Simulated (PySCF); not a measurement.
C5H8O, SMILES C1CC(=C)CO1.

The structure is a stationary point at PBE0-D3(BJ)/def2-SVP. Other conformers were not sampled.

Two levels are set side by side: TDA-PBE/def2-SVPD (PySCF) and TDA-LC-ωPBE/def2-SVPD (PySCF). Vertical, same geometry. The lowest singlet is HOMO→LUMO 81 %, HOMO−1→LUMO 18 % with PBE and HOMO→LUMO 77 % with the other functional; states are paired by order. Differences are taken from unrounded values.

```
quantity                               TDA-PBE
-------------------------------------  -------
lowest singlet excitation (eV)            4.95
lowest triplet excitation (TDA) (eV)      4.13
first bright state (f over 0.05) (eV)     6.73
its oscillator strength                   0.05
```

**Question.** These are the TDA-PBE values. What does TDA-LC-ωPBE give? (An estimate is asked for; the answer gives what the named calculation found.)

**Answer.** 
| quantity | TDA-LC-ωPBE | TDA-PBE minus TDA-LC-ωPBE |
|---|---|---|
| lowest singlet excitation (eV) | 7.22 | -2.27 |
| lowest triplet excitation (TDA) (eV) | 4.00 | 0.13 |
| first bright state (f over 0.05) (eV) | 7.22 | -0.48 |
| its oscillator strength | 0.18 | -0.12 |

Functionals without exact exchange tend to place singlet excitations lower, as here. Differences between two approximate levels are no errors against the true value.

Rough cost on one machine, each run with all the roots and properties that it gave: TDA-LC-ωPBE against TDA-PBE about 3 times.
